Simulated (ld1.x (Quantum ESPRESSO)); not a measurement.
## Building the RRKJ potential for lawrencium (LDA (PZ), scalar-relativistic).

ld1.x (Quantum ESPRESSO) 7.5 was run on this input:

```
&input
   title='Lr', zed=103., rel=1, dft='PZ', iswitch=3,
   config='[Rn] 5f14 6d0 7s2 7p0',
   nld=4, rlderiv=2.40, eminld=-8.0, emaxld=5.0, deld=0.04
 /
 &inputp
   pseudotype=2, tm=.false., lloc=0,
   nlcc=.true., new_core_ps=.true., rcore=0.50,
   file_pseudopw='Lr.UPF', file_wfcaegen='ae.wfc', file_wfcncgen='nc.wfc', file_beta='beta', file_chi='chi'
 /
4
6P  2  1   6.00   0.00  2.20  2.20  0.0
6D  3  2   0.00   0.00  2.15  2.15  0.0
5F  4  3  14.00   0.00  0.75  0.75  0.0
6S  1  0   2.00   0.00  1.90  1.90  0.0
 &test
   configts(1)='5f14 6s2 6p6 6d0 7s2 7p0'
 /
```

Command:

```bash
ld1.x < Lr.in > Lr.out
```

Output (shortened: banner, matrices, multipoles, cross overlaps and the repeated all-electron block are left out):

```
Program LD1 v.7.5
     --------------------------- All-electron run ----------------------------

     Lr
     scalar relativistic calculation

     atomic number is103.00
     dft =PZ   lsd =0 sic =0 latt =0  beta=0.20 tr2=1.0E-14
     Exchange-correlation= PZ
                           (   1   1   0   0   0   0   0)
     mesh =1301 r(mesh) = 101.01520 a.u. xmin = -7.00 dx = 0.01250
     1 Ry =  13.60569312 eV, c = 137.03599908

     n l     nl                  e(Ry)          e(Ha)          e(eV)
     1 0     1S 1( 2.00)    -11336.8957     -5668.4478   -154246.3237
     2 0     2S 1( 2.00)     -2218.7002     -1109.3501    -30186.9542
     2 1     2P 1( 6.00)     -1751.4772      -875.7386    -23830.0614
     3 0     3S 1( 2.00)      -579.8727      -289.9364     -7889.5703
     3 1     3P 1( 6.00)      -453.6119      -226.8059     -6171.7038
     4 0     4S 1( 2.00)      -157.4057       -78.7029     -2141.6139
     4 1     4P 1( 6.00)      -116.4520       -58.2260     -1584.4097
     3 2     3D 1(10.00)      -364.1831      -182.0916     -4954.9637
     5 0     5S 1( 2.00)       -37.3391       -18.6696      -508.0250
     5 1     5P 1( 6.00)       -24.0542       -12.0271      -327.2735
     4 2     4D 1(10.00)       -82.3922       -41.1961     -1121.0029
     6 0     6S 1( 2.00)        -5.8387        -2.9194       -79.4400
     5 2     5D 1(10.00)       -12.2029        -6.1014      -166.0285
     4 3     4F 1(14.00)       -48.5924       -24.2962      -661.1339
     6 1     6P 1( 6.00)        -2.7967        -1.3983       -38.0505
     5 3     5F 1(14.00)        -1.4637        -0.7319       -19.9151
     6 2     6D 1( 0.00)        -0.6131        -0.3065        -8.3410
     7 0     7S 1( 2.00)        -0.8659        -0.4329       -11.7805
     7 1     7P 1( 0.00)        -0.4470        -0.2235        -6.0813

     final scf error:  1.0E-14 reached in  29 iterations

     Etot =  -75062.007894 Ry,  -37531.003947 Ha,-1021270.644608 eV

     Ekin =   94017.172725 Ry,   47008.586363 Ha, 1279168.800393 eV
     Encl = -195329.852449 Ry,  -97664.926225 Ha,-2657598.030186 eV
     Eh   =   27380.227801 Ry,   13690.113901 Ha,  372526.977099 eV
     Exc  =   -1129.555972 Ry,    -564.777986 Ha,  -15368.391914 eV

     normalization and overlap integrals

     s(1S/1S) =  1.000000  <r> =   0.0114  <r2> =    0.0002  r(max) =   0.0064
     s(2S/2S) =  1.000000  <r> =   0.0478  <r2> =    0.0027  r(max) =   0.0399
     s(2P/2P) =  1.000000  <r> =   0.0463  <r2> =    0.0026  r(max) =   0.0356
     s(3S/3S) =  1.000000  <r> =   0.1239  <r2> =    0.0176  r(max) =   0.1139
     s(3P/3P) =  1.000000  <r> =   0.1312  <r2> =    0.0200  r(max) =   0.1213
     s(4S/4S) =  1.000000  <r> =   0.2655  <r2> =    0.0795  r(max) =   0.2535
     s(4P/4P) =  1.000000  <r> =   0.2919  <r2> =    0.0967  r(max) =   0.2767
     s(3D/3D) =  1.000000  <r> =   0.1202  <r2> =    0.0169  r(max) =   0.0993
     s(5S/5S) =  1.000000  <r> =   0.5339  <r2> =    0.3187  r(max) =   0.5106
     s(5P/5P) =  1.000000  <r> =   0.6102  <r2> =    0.4180  r(max) =   0.5786
     s(4D/4D) =  1.000000  <r> =   0.3014  <r2> =    0.1044  r(max) =   0.2802
     s(6S/6S) =  1.000000  <r> =   1.1692  <r2> =    1.5284  r(max) =   1.0674
     s(5D/5D) =  1.000000  <r> =   0.7020  <r2> =    0.5597  r(max) =   0.6394
     s(4F/4F) =  1.000000  <r> =   0.2898  <r2> =    0.0973  r(max) =   0.2382
     s(6P/6P) =  1.000000  <r> =   1.5030  <r2> =    2.5495  r(max) =   1.3202
     s(5F/5F) =  1.000000  <r> =   0.9906  <r2> =    1.1971  r(max) =   0.7617
     s(6D/6D) =  1.000000  <r> =   2.6345  <r2> =    8.1993  r(max) =   1.9943
     s(7S/7S) =  1.000000  <r> =   3.1460  <r2> =   11.1008  r(max) =   2.7601
     s(7P/7P) =  1.000000  <r> =   4.4100  <r2> =   21.8437  r(max) =   3.8681

     ------------------------ End of All-electron run ------------------------

     --------------------- Generating NC pseudopotential ---------------------

      Generating local pot.: lloc=0, matching radius rcloc =   1.9000

      Computing core charge for nlcc:

       r > 0.50 : true rho core
      Core charge pseudized with two Bessel functions
      Integrated core pseudo-charge :  37.30

      Wfc   6P  rcut= 2.204  Estimated cut-off energy=       37.79 Ry
      This function has    0 nodes for 0 < r <    2.204

      Wfc   6D  rcut= 2.150  Estimated cut-off energy=       49.86 Ry
      This function has    0 nodes for 0 < r <    2.150

      Wfc   5F  rcut= 0.752  Estimated cut-off energy=      513.96 Ry
      This function has    0 nodes for 0 < r <    0.752

     ------------------- End of pseudopotential generation -------------------

     Computing logarithmic derivative in   2.39059
     Message from routine compute phi:
     negative determinant

      ld=  -0.915266 f2ae  2.229159 faenor  0.639091
     Message from routine compute phi:
     negative determinant

      ld=  -0.169525 f2ae -0.275978 faenor  0.506106
     Computing logarithmic derivative in   2.39059
     Computing the partial wave expansion
       no projector for channel:   0
     R is outside the sphere for l=    1 j= 0.00
     R is outside the sphere for l=    2 j= 0.00
     R is outside the sphere for l=    3 j= 0.00

     ---------------------- Testing the pseudopotential ----------------------

     Lr
     scalar relativistic calculation

     atomic number is103.00   valence charge is 25.00
     dft =PZ   lsd =0 sic =0 latt =0  beta=0.20 tr2=1.0E-14
     mesh =1301 r(mesh) = 101.01520 xmin = -7.00 dx = 0.01250

     n l     nl             e AE (Ry)        e PS (Ry)    De AE-PS (Ry)
     4 3     5F   1(14.00)       -1.46373       -1.46373        0.00000
     1 0     6S   1( 2.00)       -5.83873       -5.83873       -0.00000
     2 1     6P   1( 6.00)       -2.79666       -2.79666       -0.00000
     3 2     6D   1( 0.00)       -0.61305       -0.61305       -0.00000
     2 0     7S   1( 2.00)       -0.86585       -1.06233        0.19648  !
     3 1     7P   1( 0.00)       -0.44696       -0.45978        0.01282  !

     eps = 4.8E-17  iter =  4

     Etot =  -75062.007894 Ry,  -37531.003947 Ha,-1021270.644608 eV
     Etotps =  -623.059587 Ry,    -311.529794 Ha,   -8477.157539 eV

     Ekin =     340.092874 Ry,     170.046437 Ha,    4627.199277 eV
     Encl =    -948.776711 Ry,    -474.388356 Ha,  -12908.764776 eV
     Ehrt =     425.704874 Ry,     212.852437 Ha,    5792.009878 eV
     Ecxc =    -210.876173 Ry,    -105.438086 Ha,   -2869.116493 eV
     (Ecc =    -153.102495 Ry,     -76.551247 Ha,   -2083.065560 eV)
     Epseu=    -229.204451 Ry,    -114.602226 Ha,   -3118.485426 eV

     ---------------------- End of pseudopotential test ----------------------
```

The potential misses its own reference levels by up to 2.7 eV, so it is not fit for use. ld1.x takes every shell without a wave as core, so the model core holds the 7s electrons as well and exchange and correlation see them twice. This cancels in the reference configuration, but the file is broken for other ones, and its errors say nothing about a proper core correction.

Generation and configuration tests took about 4.7 s on one core of a shared server CPU.
